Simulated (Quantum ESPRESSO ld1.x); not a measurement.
Species: the promethium ion Pm3+. Configuration: [Xe] 4f4 (the NIST ground configuration). All-electron calculation, Dirac Kohn-Sham, LDA (Slater exchange, VWN5 correlation), spin-unpolarised, spherical densities, point nucleus; open shells are shared between the two j in proportion to 2j + 1; speed of light set to 171.295 atomic units (1.25 times the physical value, a model run). Program: ld1.x of Quantum ESPRESSO 7.5.

Normalised radial functions P(r) = r R(r) (large component), r in bohr:

```
   r/bohr * 5s1/2, o 5p3/2, + 4f7/2 (the largest magnitude, 1.04, reaches the edge; | marks zero, & curves that meet)
0.0008227                             &*
 0.001089                             &*
  0.00144                             &*
 0.001891                             & *
 0.002501                             & *
  0.00331                             & *
 0.004379                             &  *
 0.005748                             &  *
 0.007606                             +o  *
  0.01006                             +o  *
  0.01331                             +o  *
  0.01748                             + o*
  0.02312                             + *o
   0.0306                             &   o
  0.04048                          *  +    o
  0.05314                       *     +     o
  0.07031                       *     |+   o
  0.09303                         *   |+o
   0.1231                          o  |* +
   0.1616                      o      |    +  *
   0.2138                     o       |        &
   0.2828                           o |  *           +
   0.3742                    *        |      o             +
   0.4952               *             |           o             +
   0.6499                       *     |      o                   +
     0.86                       o     |           *            +
    1.138         o                   |                  +    *
    1.506     o                       |            +          *
    1.976          o                  |       +      *
    2.615                   o         |   + *
     3.46                          o  |&
    4.577                            o&
```

5s1/2: eigenvalue -67.450 eV, 4 radial nodes at r = 0.0296, 0.116, 0.302, 0.715 bohr, <r> = 1.43 bohr, 90 % of the charge inside 2.05 bohr. 5p3/2: eigenvalue -48.220 eV, 3 radial nodes at r = 0.103, 0.302, 0.762 bohr, <r> = 1.64 bohr, 90 % of the charge inside 2.38 bohr. 4f7/2: eigenvalue -33.158 eV, 0 radial nodes, <r> = 0.922 bohr, 90 % of the charge inside 1.57 bohr.

The calculation behind this took 0.84 s of wall time on one thread (processor not recorded).
